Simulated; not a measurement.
Reactions of C3H6O3, SMILES `COCOC=O`.

Computed with an electronic-structure code on PBE0-D4/def2-TZVP structures; ΔE is electronic, products minus reactants. CCSD(T)/CBS is the MP2 limit (def2-TZVPP, def2-QZVPP) plus CCSD(T) − MP2 in def2-TZVPP, frozen cores. This one scheme is used for every species. Elements past krypton have def2 core potentials. For Ge, I, Te outer-core shells are correlated without core-valence functions, which leaves a few kJ/mol of doubt a bond. Scalar relativity is left out up to krypton. Each species was taken in one conformer, which may not be the lowest.

Question: Order these by ΔE at CCSD(T)/CBS, lowest first. (Best estimate.)
A. `COCOC=O` + `CC` → `CCC=O` + `COCO`
B. `COCOC=O` + `F[SiH3]` → `COC[SiH2]F` + `O=CO`
C. `COCOC=O` + `[GeH3][TeH]` → `C[Te][GeH3]` + `O=COCO`
D. `COCOC=O` + HI → `O=COCI` + CH₃OH

Answer: C (-15.3 kcal/mol), B (-7.7 kcal/mol), D (-0.4 kcal/mol), A (+9.2 kcal/mol).

Largest T1 diagnostic: 0.016, for `O=CO`.

Wall times of runs on species here: CCSD(T)/def2-QZVPP single point (6 runs), 2.6 s to 8 min each. They ran on 2 threads of AMD EPYC or AMD EPYC 7R13 (where recorded), plus one NVIDIA H100 GPU for one of the runs. Some shared hosts and GPUs; development build.
